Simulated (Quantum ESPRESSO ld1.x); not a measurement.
Results of a calculation; reference values are marked as such.
Task: The mean radii <r> (bohr) of the occupied orbitals of an atom or ion are listed with their occupations. Level of theory: scalar-relativistic Kohn-Sham, LDA (Slater exchange, Perdew-Zunger correlation), spin-polarised, spherical densities, point nucleus (ld1.x of Quantum ESPRESSO 7.5).

orbital  occ.      <r>
1s up       1  0.01158
1s down     1  0.01158
2s up       1  0.04859
2s down     1  0.04859
2p up       3  0.04693
2p down     3  0.04693
3s up       1   0.1259
3s down     1   0.1259
3p up       3   0.1329
3p down     3   0.1329
3d up       5   0.1216
3d down     5   0.1216
4s up       1   0.2699
4s down     1   0.2699
4p up       3   0.2962
4p down     3   0.2962
4d up       5   0.3058
4d down     5   0.3058
4f up       7   0.2946
4f down     7   0.2946
5s up       1   0.5442
5s down     1   0.5442
5p up       3   0.6210
5p down     3   0.6210
5d up       5   0.7161
5d down     5   0.7160
6s up       1    1.203
6s down     1    1.202
6p up       3    1.564
6p down     3    1.558
5f up       7    1.058
5f down     7    1.053
7s up       1    3.354

Name the element and its charge. Open shells, if any, are filled with parallel spins first.

Result: Z = 102, nobelium, charge +1: No+ in [Rn] 5f14 7s1. The 1s radius gives Z: for a bare nucleus <r> = (2 gamma + 1)/(2Z) with gamma = sqrt(1 - (Z/c)^2), 0.01145 bohr for Z = 102, and screening makes it slightly larger (0.01158 here). The occupations add up to 101, and the charge is Z minus that.

Time and hardware: the run behind this took 2.7 s of wall time on one thread (processor not recorded).
